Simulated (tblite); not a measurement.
Start geometry of `CC([P@H](=O)C)(C)C` from a force field or distance geometry (Å):
```
atom  x, y, z in Å
C1     2.4241    0.0469    0.2906
P2     1.0390    0.3541   -0.8473
O3     1.1617   -0.5472   -2.0536
C4    -0.5485    0.0082   -0.0822
C5    -1.4498    1.1697   -0.3314
C6    -0.4795   -0.2131    1.4119
C7    -1.0793   -1.2971   -0.6590
H8     2.0796    0.3528    1.3143
H9     2.6717   -1.0263    0.2530
H10    3.2545    0.7054    0.0351
H11    1.0583    1.6725   -1.2869
H12   -2.4986    0.7983   -0.3228
H13   -1.3217    1.9170    0.4774
H14   -1.2450    1.6875   -1.2952
H15    0.3583   -0.8580    1.7072
H16   -1.4592   -0.6400    1.7492
H17   -0.3857    0.7590    1.9545
H18   -0.2873   -2.0780   -0.5072
H19   -1.3292   -1.1573   -1.7141
H20   -1.9685   -1.6435   -0.0965
```

Q: What comes out of this run: GFN2-xTB geometry optimisation, gas phase (tblite 0.8.0)?

A: 
```
atom  x, y, z in Å
C1     2.3986   -0.2904    0.0585
P2     1.0134    0.6427   -0.6825
O3     1.0641    0.6772   -2.1456
C4    -0.5921    0.0355    0.0203
C5    -1.6422    0.9997   -0.5232
C6    -0.5705    0.0618    1.5419
C7    -0.8227   -1.3698   -0.5197
H8     2.3968   -0.2588    1.1428
H9     2.3449   -1.3203   -0.2927
H10    3.3168    0.1532   -0.3248
H11    1.1369    1.9042   -0.0880
H12   -2.6438    0.6926   -0.2257
H13   -1.4615    2.0076   -0.1492
H14   -1.5915    1.0246   -1.6106
H15    0.1055   -0.6927    1.9385
H16   -1.5673   -0.1378    1.9323
H17   -0.2521    1.0389    1.9022
H18   -0.1067   -2.0724   -0.0949
H19   -0.7050   -1.3685   -1.6027
H20   -1.8267   -1.7168   -0.2799
```

The energy falls by 0.766 eV over 133 L-BFGS steps, the largest force on an atom goes from 4.26 to 0.007 eV/Å, and the atoms move by 0.608 Å rms after alignment. The bond that changes most is P2–C4 (phosphoryl phosphorus to sp3 carbon bound to phosphorus), which lengthens by 0.059 Å. Bonds longer at the end by more than 0.005 Å: 5 of 19; shorter: 11. Among the angles that change most is C1–P2–H11, from 110.3° to 102.8°. Among the dihedrals that turn most is H11–P2–C4–C6, from -112° to -55°. Rotational constants go from 2862, 1818, 1564 to 2800, 1806, 1515 MHz. The orientation of the end geometry is arbitrary; only internal coordinates are fixed.

On one thread of an Arm Neoverse V1, no GPU, shared host with 32 logical CPUs at a one-minute load of 7.1, this took 0.91 s of wall time.

Its GFN2-xTB frequencies are all real (lowest 53 cm⁻¹).

The numbers are calculated, not measured.
